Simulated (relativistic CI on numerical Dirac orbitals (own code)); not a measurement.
Level scheme of Pa⁶⁵⁺

Computed by Dirac-Coulomb-Breit CI, KLI orbitals optimised for each configuration, a model potential for QED, unscaled Slater integrals (own radial code, finite nucleus).

Configurations in the expansion (outside the closed core [Ne]): 3s2.3p6.3d8, 3s2.3p5.3d9, 3s2.3p4.3d10, 3s.3p6.3d9, 3p6.3d10, 3s.3p5.3d10, 3s2.3p6.3d7.4s, 3s2.3p6.3d7.4p, 3s2.3p4.3d9.4s, 3s2.3p6.3d7.4d, 3s2.3p4.3d9.4p, 3s2.3p5.3d8.4s, 3s2.3p6.3d7.4f, 3s2.3p4.3d9.4d, 3s2.3p5.3d8.4p, 3s.3p5.3d9.4s, 3s2.3p6.3d6.4s2, 3s.3p5.3d9.4p, 3s2.3p5.3d8.4d, 3s2.3p6.3d6.4s.4p, 3s.3p6.3d8.4s, 3s2.3p5.3d8.4f, 3s.3p5.3d9.4d, 3s2.3p6.3d7.5s, 3s2.3p6.3d6.4s.4d, 3s2.3p6.3d6.4p2, 3p6.3d9.4s, 3s2.3p6.3d7.5p, 3s2.3p5.3d7.4s2, 3s.3p6.3d8.4p, 3s2.3p6.3d6.4p.4d, 3s2.3p6.3d7.5d, 3p6.3d9.4p, 3s2.3p5.3d7.4s.4p, 3s2.3p6.3d7.5f, 3s2.3p6.3d7.5g. Levels of other configurations are missing.

```
No.  Configuration  Term  J   E (eV)    %  Next component (%)         jj configuration (%)
 41     3d7(2P).4p   3D°  2  2903.24   29              23 3F°           3d5/2^3 4p1/2 (99)
 42     3d7(2D).4p   3P°  2  2912.69   28              27 3D°           3d5/2^3 4p1/2 (99)
 43     3d7(2D).4p   3F°  3  2913.90   27              23 3D°           3d5/2^3 4p1/2 (99)
 44     3d7(4F).4s    5F  4  2927.76   72               11 3F     3d3/2^3 3d5/2^4 4s (100)
 45     3d7(4F).4s    3F  3  2930.82   46               34 5F     3d3/2^3 3d5/2^4 4s (100)
 46     3d7(4F).4s    5F  5  2935.53   39               26 3H      3d3/2^3 3d5/2^4 4s (99)
 47     3d7(4F).4s    3F  4  2938.67   39               37 3H     3d3/2^3 3d5/2^4 4s (100)
 48     3d7(2D).4s    3D  1  2942.57   27               26 3P     3d3/2^3 3d5/2^4 4s (100)
 49     3d7(4P).4s    5P  2  2942.58   33               21 3D     3d3/2^3 3d5/2^4 4s (100)
 50     3d7(4P).4s    5P  3  2944.20   54               23 3D      3d3/2^3 3d5/2^4 4s (99)
 51     3d7(2H).4s    3H  6  2946.41  100                         3d3/2^3 3d5/2^4 4s (100)
 52     3d7(2P).4s    3P  1  2946.95   47               24 5P     3d3/2^3 3d5/2^4 4s (100)
 53     3d7(2P).4s    3P  0  2948.88  100                         3d3/2^3 3d5/2^4 4s (100)
 54     3d7(4P).4s    3P  2  2948.92   47               16 1D      3d3/2^3 3d5/2^4 4s (99)
 55     3d7(2H).4s    1H  5  2949.13   59               40 3H     3d3/2^3 3d5/2^4 4s (100)
 56     3d7(2F).4s    3F  4  2957.99   62               19 3G      3d3/2^3 3d5/2^4 4s (99)
 57     3d7(2F).4s    3F  3  2958.90   44               32 3G      3d3/2^3 3d5/2^4 4s (99)
 58     3d7(2F).4s    1F  3  2963.39   39               30 3D      3d3/2^3 3d5/2^4 4s (99)
 59     3d7(2F).4s    3F  2  2963.78   59               19 1D      3d3/2^3 3d5/2^4 4s (99)
 60     3d7(2D).4s    3D  1  2987.80   89                5 1P      3d3/2^3 3d5/2^4 4s (99)
 61     3d7(2D).4s    3D  2  2989.10   53               36 1D      3d3/2^3 3d5/2^4 4s (99)
 62     3d7(4F).4p   5F°  3  3065.87   31              25 5D°   3d3/2^3 3d5/2^4 4p1/2 (99)
 63     3d7(4F).4p   5G°  4  3066.22   36              24 3G°  3d3/2^3 3d5/2^4 4p1/2 (100)
 64     3d7(2H).4p   3I°  5  3073.72   28              25 3G°   3d3/2^3 3d5/2^4 4p1/2 (99)
 65     3d7(4F).4p   5D°  4  3075.25   24              23 3F°   3d3/2^3 3d5/2^4 4p1/2 (99)
 66     3d7(2D).4p   3F°  2  3079.47   31              20 5G°  3d3/2^3 3d5/2^4 4p1/2 (100)
 67     3d7(2D).4p   3D°  1  3079.53   38              28 5D°  3d3/2^3 3d5/2^4 4p1/2 (100)
 68     3d7(4P).4p   5P°  2  3080.72   21              19 3D°   3d3/2^3 3d5/2^4 4p1/2 (99)
 69     3d7(2P).4p   3P°  0  3081.76   43              41 5D°  3d3/2^3 3d5/2^4 4p1/2 (100)
 70     3d7(2H).4p   3I°  6  3083.95   40              33 1I°  3d3/2^3 3d5/2^4 4p1/2 (100)
 71     3d7(4P).4p   3D°  3  3085.84   32              20 5D°   3d3/2^3 3d5/2^4 4p1/2 (99)
 72     3d7(2P).4p   3D°  1  3086.56   35              17 5P°  3d3/2^3 3d5/2^4 4p1/2 (100)
 73     3d7(2H).4p   3G°  5  3086.69   61              20 3H°  3d3/2^3 3d5/2^4 4p1/2 (100)
 74     3d7(2F).4p   3G°  4  3095.06   30              27 1G°   3d3/2^3 3d5/2^4 4p1/2 (99)
 75     3d7(2F).4p   3F°  3  3096.13   33              27 3G°   3d3/2^3 3d5/2^4 4p1/2 (99)
 76     3d7(2F).4p   3G°  3  3101.07   32              28 1F°   3d3/2^3 3d5/2^4 4p1/2 (99)
 77     3d7(2F).4p   3F°  2  3102.08   27              24 1D°   3d3/2^3 3d5/2^4 4p1/2 (99)
 78     3d7(4F).4s    5F  3  3117.53   46               26 3D     3d3/2^2 3d5/2^5 4s (100)
 79     3d7(4F).4s    5F  2  3118.34   53               14 1D      3d3/2^2 3d5/2^5 4s (99)
 80     3d7(2D).4p   3F°  2  3124.31   68              20 1D°   3d3/2^3 3d5/2^4 4p1/2 (99)
 81     3d7(4F).4s    3F  2  3124.38   37               32 5P     3d3/2^2 3d5/2^5 4s (100)
 82     3d7(2P).4s    3P  1  3124.49   41               32 5F      3d3/2^2 3d5/2^5 4s (99)
 83     3d7(2G).4s    3G  5  3128.74   37               30 3H     3d3/2^2 3d5/2^5 4s (100)
 84     3d7(2D).4p   3D°  1  3128.76   45              30 1P°   3d3/2^3 3d5/2^4 4p1/2 (99)
 85     3d7(2H).4s    3H  4  3128.89   48               32 3G     3d3/2^2 3d5/2^5 4s (100)
 86     3d7(4P).4s    3P  1  3131.36   41               29 5P     3d3/2^2 3d5/2^5 4s (100)
 87     3d7(2F).4s    3F  4  3132.42   38               36 1G      3d3/2^2 3d5/2^5 4s (99)
 88     3d7(2G).4s    3G  3  3133.03   46               29 3F      3d3/2^2 3d5/2^5 4s (99)
 89     3d7(4P).4s    3P  0  3133.75  100                         3d3/2^2 3d5/2^5 4s (100)
 90   3s2.3p4.3d10    3P  0  3150.07   65               34 1S                3p3/2^4 (100)
 91     3d7(2D).4s    3D  3  3165.30   64               13 3F      3d3/2^2 3d5/2^5 4s (99)
 92     3d7(2D).4s    1D  2  3167.65   39               25 3D      3d3/2^2 3d5/2^5 4s (99)
 93     3d7(4F).4p   5G°  6  3206.94   53              39 3H°           3d5/2^3 4p3/2 (99)
 94     3d7(2G).4p   3G°  5  3207.60   47              35 5F°           3d5/2^3 4p3/2 (99)
 95     3d7(4F).4p   3D°  3  3211.70   41              22 1F°           3d5/2^3 4p3/2 (99)
 96     3d7(4F).4p   3F°  4  3212.90   48              18 5D°           3d5/2^3 4p3/2 (99)
 97     3d7(2D).4p   3P°  0  3222.39   59              33 1S°           3d5/2^3 4p3/2 (99)
 98     3d7(2P).4p   3P°  2  3225.72   35              25 1D°           3d5/2^3 4p3/2 (99)
 99     3d7(2P).4p   3D°  3  3226.07   56              16 3F°           3d5/2^3 4p3/2 (99)
100     3d7(2P).4p   1P°  1  3230.59   31              23 3D°           3d5/2^3 4p3/2 (99)
101     3d7(2D).4p   3F°  4  3236.02   53              22 5D°           3d5/2^3 4p3/2 (99)
102     3d7(2D).4p   3P°  2  3236.97   35              23 1D°           3d5/2^3 4p3/2 (98)
103     3d7(2D).4p   3D°  3  3239.67   43              21 1F°           3d5/2^3 4p3/2 (98)
104     3d7(2D).4p   3P°  1  3243.51   31              30 1P°           3d5/2^3 4p3/2 (98)
105     3d7(4F).4p   5G°  3  3255.41   41              26 3F°   3d3/2^2 3d5/2^5 4p1/2 (99)
106     3d7(4F).4p   3D°  2  3255.63   25              25 5F°   3d3/2^2 3d5/2^5 4p1/2 (99)
107     3d7(4F).4p   3D°  1  3261.14   30              28 5D°   3d3/2^2 3d5/2^5 4p1/2 (99)
108     3d7(2P).4p   3D°  2  3264.25   28              21 5D°  3d3/2^2 3d5/2^5 4p1/2 (100)
109     3d7(2H).4p   3I°  5  3265.26   41              21 1H°  3d3/2^2 3d5/2^5 4p1/2 (100)
110     3d7(4P).4p   5D°  0  3266.45   44              40 3P°  3d3/2^2 3d5/2^5 4p1/2 (100)
```

Energies count from the lowest computed level; ° marks odd parity. Percentages are summed over parent terms; the parents shown are those of the largest component, closed shells are left out there. Filled j subshells are mostly left out of the jj labels.

The mean weight of the leading LS term, summed over parents, in these 70 levels is 45 %, and that of the leading jj configuration (from the same eigenvectors) 99 %, so jj coupling describes them better and the LS labels are nominal.

At this charge energies of transitions that change n are usually good to better than 1 %, and those within a shell (Δn = 0) to a few per cent.

LS names give the leading component of a level, which can be under half, so a name can repeat, a term be missing and a line seem to break the LS rules.

The calculation behind this took 9.1 s of wall time on one thread (processor not recorded).
